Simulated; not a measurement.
Computed with an electronic-structure code on PBE0-D4/def2-TZVP structures; ΔE is electronic, products minus reactants. CCSD(T)/CBS adds triple-zeta CCSD(T) − MP2 to the extrapolated MP2 energy (def2 sets, frozen cores). DFT in def2-TZVPP. For Ga, Se outer-core shells are correlated without core-valence functions, which leaves a few kJ/mol of doubt a bond. Scalar relativity is left out up to krypton. Each species was taken in one conformer, which may not be the lowest.

Reaction (redistribution): `C[Se][Se]C` + `C#[C][Ga]([F])[F]` → `C[Se][Ga]([F])[F]` + `C#C[Se]C`

`C[Se][Se]C`:

```xyz
10

C    -0.196    1.992    0.129
Se    1.114    0.960   -0.882
Se    1.394   -0.857    0.514
C    -0.064   -2.003   -0.091
H     0.199    2.224    1.116
H    -1.132    1.443    0.207
H    -0.357    2.914   -0.432
H    -1.024   -1.532    0.109
H     0.017   -2.928    0.482
H     0.050   -2.214   -1.152
```

`C#[C][Ga]([F])[F]`:

```xyz
6

C     1.333   -1.197    0.575
C     0.479   -0.431    0.207
Ga   -0.849    0.762   -0.366
F    -2.442    0.266   -0.836
F    -0.610    2.476   -0.480
H     2.089   -1.876    0.901
```

`C[Se][Ga]([F])[F]`:

Z-matrix (Å, degrees):
```
C
Se 1 1.965
H 1 1.086 2 110.3
H 1 1.086 2 110.6 3 122.8
H 1 1.088 2 105.2 3 -118.5
Ga 2 2.281 1 97.1 3 -68.2
F 6 1.740 2 124.8 1 179.1
F 6 1.746 2 121.2 1 -1.3
```

`C#C[Se]C`:

Cartesian coordinates in Å:
```
C 0.341 -1.850 1.409
C 0.700 -0.870 0.806
Se 1.308 0.600 -0.079
C -0.376 1.127 -0.903
H 0.022 -2.715 1.940
H -0.728 0.334 -1.558
H -1.108 1.351 -0.131
H -0.158 2.023 -1.484
```

CCSD(T)/CBS gives -3.2 kcal/mol.

Task: Another level gave -4.2 kcal/mol. Which?
A. RPA@PBE/def2-TZVPP
B. LDA (SPW92)/def2-TZVPP
C. PBE/def2-TZVPP
D. MP2/def2-TZVPP

Result: D. MP2/def2-TZVPP -4.2, RPA@PBE/def2-TZVPP -3.1, PBE -5.2, LDA (SPW92) -6.3 kcal/mol.

Task: What do rigid-rotor, harmonic-oscillator terms from PBE0-D4/def2-TZVP frequencies (298.15 K, 1 bar) make of the CCSD(T)/CBS value? (Estimate.)

Result: The calculation gave: ΔZPE = +0.2 kcal/mol, ΔH = -2.9 kcal/mol, ΔS = 25 J/(mol·K), ΔG = -4.7 kcal/mol. Modes under 50 cm⁻¹ make the entropy rough.

Largest T1 diagnostic among the species: 0.015.

In def2-TZVPP, CCSD(T) changes the Hartree–Fock value by −0.8 kcal/mol (the triples alone add −0.1 kcal/mol) and MP2 changes it by −1.5 kcal/mol. At CCSD(T), def2-SVP lies −1.6 kcal/mol from the extrapolated value and def2-TZVPP −0.3 kcal/mol.

CCSD(T)/CBS has its own doubt, a few kJ/mol and more with outer-core shells, so smaller differences from it don't rank the levels.

Wall-clock times of runs on species here (6 to 10 atoms): PBE0-D4/def2-TZVPP single point (4 runs), 2.1 to 4.6 s each; CCSD(T)/def2-SVP single point (4 runs), 4.2 to 17 s each; PBE0-D4/def2-TZVP relaxation (4 runs), 14 to 43 s each; CCSD(T)/def2-TZVPP single point (4 runs), 73 s to 5 min each; PBE0-D4/def2-TZVP vibrational analysis (4 runs), 70 s to 3 min each. They ran on 2 to 4 threads of Arm Neoverse V1 or Intel Xeon Platinum 8488C (where recorded). Some hosts were shared with other jobs. The program was a development build.
